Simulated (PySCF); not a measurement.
How methods differ on the ionisation energy of Ds¹⁰³⁺

Ds¹⁰³⁺ [He] 2s2 2p3 [2p1/2^2 2p3/2^1, M_J = 3/2] → Ds¹⁰⁴⁺ [He] 2s2 2p2 [2p1/2^2, M_J = 0], as a difference of total energies. Computed with PySCF 2.14 in an uncontracted even-tempered set (15 s from 120 bohr⁻², ratio 2.4; 14 p from 160 bohr⁻², ratio 2.4; 5 d from 510 bohr⁻², ratio 2.6; 4 f from 770 bohr⁻², ratio 2.6), with the two-component X2C-1e Hamiltonian. Correlated levels: nothing frozen; the 18 highest virtual spinors dropped. "Screened" scales the spin-orbit matrix elements by Boettger's factors to mimic the two-electron term; Breit and QED terms are absent.

```csv
method,ionisation energy (eV)
GHF (spin-free),41542.6
GMP2 (spin-free),41543.5
GHF (screened spin-orbit),39101.3
GMP2 (screened spin-orbit),39102.4
```

For this ion Breit and QED terms and the two-electron picture change, all absent here, outweigh the correlation shift from GHF to GMP2.

The spin-free rows relax to the high-spin LS determinant and lack the spin-orbit shift.

The labels give the starting determinants; with spin-orbit coupling the two ends relaxed to ⟨J²⟩ = 3.75, ⟨L²⟩ = 2.71, ⟨S²⟩ = 1.48 and ⟨J²⟩ = 0.00, ⟨L²⟩ = 1.33, ⟨S²⟩ = 1.33.

For comparison: 39100 ± 500 eV (theoretical estimate listed by NIST; NIST Atomic Spectra Database, ionization energies).
